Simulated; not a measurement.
Np III, 91 electrons, occupied as [Rn] 5f5.

Calculated with a radial shooting solver on a logarithmic mesh with Libxc functionals: scalar-relativistic Kohn-Sham, LDA (Slater exchange, Perdew-Wang correlation), spin-polarised, spherical densities, point nucleus; open shells are filled with parallel spins first (spin-orbit coupling, left out, can overturn this in heavy ions).

Energy parts (eV):
total: -782395.98
kinetic: 925518.92
electron-nucleus: -1985080.61
Hartree: 289875.62
exchange-correlation: -12709.91

Orbitals (lengths in bohr, moments of r in powers of bohr; <r^-3> diverges for s and p1/2):
[
 {"orbital": "1s up", "occ.": "1", "eigenvalue (eV)": "-119150.8", "<r^-3>": "-"},
 {"orbital": "1s down", "occ.": "1", "eigenvalue (eV)": "-119150.9", "<r^-3>": "-"},
 {"orbital": "2s up", "occ.": "1", "eigenvalue (eV)": "-22379.46", "<r^-3>": "-"},
 {"orbital": "2s down", "occ.": "1", "eigenvalue (eV)": "-22379.44", "<r^-3>": "-"},
 {"orbital": "2p up", "occ.": "3", "eigenvalue (eV)": "-18516.25", "<r^-3>": "49750"},
 {"orbital": "2p down", "occ.": "3", "eigenvalue (eV)": "-18516.23", "<r^-3>": "49750"},
 {"orbital": "3s up", "occ.": "1", "eigenvalue (eV)": "-5677.410", "<r^-3>": "-"},
 {"orbital": "3s down", "occ.": "1", "eigenvalue (eV)": "-5676.986", "<r^-3>": "-"},
 {"orbital": "3p up", "occ.": "3", "eigenvalue (eV)": "-4608.714", "<r^-3>": "12120"},
 {"orbital": "3p down", "occ.": "3", "eigenvalue (eV)": "-4608.276", "<r^-3>": "12120"},
 {"orbital": "3d up", "occ.": "5", "eigenvalue (eV)": "-3699.386", "<r^-3>": "1333"},
 {"orbital": "3d down", "occ.": "5", "eigenvalue (eV)": "-3699.034", "<r^-3>": "1333"},
 {"orbital": "4s up", "occ.": "1", "eigenvalue (eV)": "-1462.563", "<r^-3>": "-"},
 {"orbital": "4s down", "occ.": "1", "eigenvalue (eV)": "-1462.243", "<r^-3>": "-"},
 {"orbital": "4p up", "occ.": "3", "eigenvalue (eV)": "-1113.785", "<r^-3>": "3206"},
 {"orbital": "4p down", "occ.": "3", "eigenvalue (eV)": "-1113.490", "<r^-3>": "3205"},
 {"orbital": "4d up", "occ.": "5", "eigenvalue (eV)": "-769.1787", "<r^-3>": "322.0"},
 {"orbital": "4d down", "occ.": "5", "eigenvalue (eV)": "-768.8569", "<r^-3>": "322.0"},
 {"orbital": "4f up", "occ.": "7", "eigenvalue (eV)": "-405.5959", "<r^-3>": "72.27"},
 {"orbital": "4f down", "occ.": "7", "eigenvalue (eV)": "-405.1421", "<r^-3>": "72.28"},
 {"orbital": "5s up", "occ.": "1", "eigenvalue (eV)": "-335.1772", "<r^-3>": "-"},
 {"orbital": "5s down", "occ.": "1", "eigenvalue (eV)": "-333.6973", "<r^-3>": "-"},
 {"orbital": "5p up", "occ.": "3", "eigenvalue (eV)": "-226.6789", "<r^-3>": "769.2"},
 {"orbital": "5p down", "occ.": "3", "eigenvalue (eV)": "-224.7753", "<r^-3>": "774.5"},
 {"orbital": "5d up", "occ.": "5", "eigenvalue (eV)": "-114.4814", "<r^-3>": "62.75"},
 {"orbital": "5d down", "occ.": "5", "eigenvalue (eV)": "-112.1412", "<r^-3>": "63.35"},
 {"orbital": "5f up", "occ.": "5", "eigenvalue (eV)": "-15.4016", "<r^-3>": "5.852"},
 {"orbital": "5f down", "occ.": "0", "eigenvalue (eV)": "-13.0405", "<r^-3>": "5.630"},
 {"orbital": "6s up", "occ.": "1", "eigenvalue (eV)": "-61.5234", "<r^-3>": "-"},
 {"orbital": "6s down", "occ.": "1", "eigenvalue (eV)": "-59.0327", "<r^-3>": "-"},
 {"orbital": "6p up", "occ.": "3", "eigenvalue (eV)": "-35.8986", "<r^-3>": "120.9"},
 {"orbital": "6p down", "occ.": "3", "eigenvalue (eV)": "-33.9237", "<r^-3>": "115.9"},
 {"orbital": "6d up", "occ.": "0", "eigenvalue (eV)": "-13.6694", "<r^-3>": "4.938"},
 {"orbital": "6d down", "occ.": "0", "eigenvalue (eV)": "-12.6543", "<r^-3>": "4.376"},
 {"orbital": "7s up", "occ.": "0", "eigenvalue (eV)": "-14.7389", "<r^-3>": "-"},
 {"orbital": "7s down", "occ.": "0", "eigenvalue (eV)": "-14.0944", "<r^-3>": "-"}
]

The highest occupied level is 5f up at -15.402 eV. The density falls to 0.001 e/bohr^3 at r = 3.78 bohr.

Cost: the run behind this took 0.49 s of wall time on one thread (processor not recorded).
